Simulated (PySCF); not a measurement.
# At²⁺ (astatine, charge +2): PBE0 calculation

Configuration: [Xe] 4f14 5d10 6s2 6p3, high-spin 4S determinant. All numbers are calculated (PySCF 2.14, scalar relativity by spin-free X2C-1e, in ANO-RCC-VTZP).

| Property | Result |
| --- | --- |
| Total energy | -22871.43 hartree |
| One-electron energy | -31156.81 hartree |
| Hartree (Coulomb) energy | 8706.19 hartree |
| Exchange-correlation energy | -420.81 hartree |
| ⟨S²⟩ | 3.7514 |
| ⟨L²⟩ | 0.000 |
| Sum of ⟨r⟩ | 45.28 bohr |
| Sum of ⟨r²⟩ | 54.44 bohr² |
| Langevin diamagnetic susceptibility | -43.1 ×10⁻⁶ cm³/mol |

| shell | electrons | mean orbital energy (hartree) | rms radius, mean of both spins (bohr) |
| --- | --- | --- | --- |
| 1s α | 1 | -3516.50686 | 0.0172 |
| 1s β | 1 | -3516.50382 | 0.0172 |
| 2s α | 1 | -639.58919 | 0.0695 |
| 2s β | 1 | -639.58824 | 0.0695 |
| 2p α | 3 | -547.44993 | 0.0644 |
| 2p β | 3 | -547.44763 | 0.0644 |
| 3s α | 1 | -157.35847 | 0.177 |
| 3s β | 1 | -157.35642 | 0.177 |
| 3p α | 3 | -130.96747 | 0.181 |
| 3p β | 3 | -130.96474 | 0.181 |
| 3d α | 5 | -103.77007 | 0.165 |
| 3d β | 5 | -103.76848 | 0.165 |
| 4s α | 1 | -37.99527 | 0.386 |
| 4s β | 1 | -37.99136 | 0.386 |
| 4p α | 3 | -29.25720 | 0.412 |
| 4p β | 3 | -29.25273 | 0.412 |
| 4d α | 5 | -19.08647 | 0.436 |
| 4d β | 5 | -19.08316 | 0.436 |
| 4f α | 7 | -8.12939 | 0.455 |
| 4f β | 7 | -8.12611 | 0.455 |
| 5s α | 1 | -7.78842 | 0.838 |
| 5s β | 1 | -7.77675 | 0.838 |
| 5p α | 3 | -5.22891 | 0.948 |
| 5p β | 3 | -5.21733 | 0.948 |
| 5d α | 5 | -2.26212 | 1.20 |
| 5d β | 5 | -2.24323 | 1.20 |
| 6s α | 1 | -1.47860 | 2.01 |
| 6s β | 1 | -1.35868 | 2.01 |
| 6p α | 3 | -0.93570 | 2.49 |

Spin-orbit coupling, which splits the p, d and f shells strongly at this Z, is absent. Spin-orbit coupling is strong in this species (close to jj coupling), so the high-spin LS determinant is a model state, not a physical level.

Densities and radii are taken from the X2C orbitals without a picture-change correction, which distorts them close to the nucleus.
